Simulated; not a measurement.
Reactions of CH3BrF2Sn, SMILES `[CH3][Sn]([F])([F])[Br]`.

Computed with an electronic-structure code on PBE0-D4/def2-TZVP structures; ΔE is electronic, products minus reactants. CBS: MP2 limit from def2 TZ/QZ plus the TZ coupled-cluster correction, frozen cores. Functionals use def2-TZVPP. B3LYP here is the variant with VWN-RPA as its local correlation; programs differ in this. def2 core potentials past Kr. For Br, Ga, Hf, I, Sn outer-core shells are correlated without core-valence functions, which leaves a few kJ/mol of doubt a bond. Scalar relativity is left out up to krypton. Each species was taken in one conformer, which may not be the lowest.

```
                                                                                                                       reaction  MP2/CBS(def2) (kcal/mol)  B3LYP-D4 (kcal/mol)  CCSD/CBS(def2) (kcal/mol)  B2PLYP (kcal/mol)
                              `[CH3][Sn]([F])([F])[Br]` + `[OH][Ga]([OH])[F]` → `[F][Sn]([F])([F])[Br]` + `[CH3][Ga]([OH])[OH]`                      12.6                 12.5                       11.9               13.3
                                        `[CH3][Sn]([F])([F])[Br]` + `C[Si](C)(F)Br` → `[F][Sn]([F])([Br])[Br]` + `C[Si](C)(C)F`                       6.8                  4.4                        5.5                5.2
                                    `[CH3][Sn]([F])([F])[Br]` + `N#C[Si](F)(F)Cl` → `[F][Sn]([F])([Cl])[Br]` + `C[Si](F)(F)C#N`                       3.7                  1.6                        2.4                2.2
                                                `[CH3][Sn]([F])([F])[Br]` + `BCC[SiH3]` → `[CH3][Sn]([F])([F])[SiH3]` + `BCCBr`                      27.6                 24.2                       26.0               25.1
`[CH3][Sn]([F])([F])[Br]` + `C[N](C)[Hf]([I])([N](C)C)[N](C)C` → `[CH3][Sn]([F])([F])[I]` + `C[N](C)[Hf]([Br])([N](C)C)[N](C)C`                      -2.9                 -4.1                       -3.5               -3.4
```

Question: Give the CCSD(T)/CBS values in the same order. (An estimate is asked.)

Answer: The calculation gave: 11.6, 5.6, 2.6, 26.0, -3.2 kcal/mol.

Largest T1 diagnostic: 0.014, for `[OH][Ga]([OH])[F]`.

Wall times of runs on species here (5 to 29 atoms): PBE0-D4/def2-TZVPP single point (16 runs), 1.8 to 6 s each on 2 to 11 threads, plus one NVIDIA H100 GPU for 2 of the runs; B3LYP-D4/def2-TZVPP single point (16 runs), 2.2 to 9.5 s each on 2 to 11 threads, plus one NVIDIA H100 GPU for 2 of the runs; PBE0-D4/def2-TZVP vibrational analysis (10 runs), 39 s to 3.1 min each on 2 to 4 threads; CCSD(T)/def2-TZVPP single point (16 runs), 3.8 s to 5.5 min each on 2 to 11 threads, plus one NVIDIA H100 GPU for 4 of the runs. They ran on various AMD EPYC, Arm Neoverse and Intel Xeon processors (where recorded). Some hosts and some GPUs were shared, so the times are rough. The program was a development build.
